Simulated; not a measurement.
Calculated with an electronic-structure code (gas phase, PBE0-D4/def2-TZVP geometries, no zero-point term in ΔE). CBS: MP2 limit from def2 TZ/QZ plus the TZ coupled-cluster correction, frozen cores. Double bonds are as drawn, so ΔE can hold a change between cis and trans. One conformer a species, not always the lowest.

`B/C(O)=C/C` + `NC(=O)S` → `BNC(=O)S` + `C/C=C/O`  (ligand exchange at a B–C bond)

| species | HF/CBS(def2) energy (Eh) |
| --- | --- |
| `B/C(O)=C/C` | -217.28923 |
| `NC(=O)S` | -566.57866 |
| `BNC(=O)S` | -591.88039 |
| `C/C=C/O` | -192.02303 |

Problem. Work out ΔE.

Solution. ΔE = (-591.88039) + (-192.02303) − (-217.28923) − (-566.57866) = -0.03553 Eh = -93.3 kJ/mol. CCSD(T)/CBS gives -87.8 kJ/mol.

Largest T1 diagnostic among the species: 0.016.

Wall times of runs on species here: PBE0-D4/def2-TZVP vibrational analysis (3 runs), 62 s to 1.7 min each. They ran on 2 threads of various Arm Neoverse and Intel Xeon processors. Shared hosts; development build.
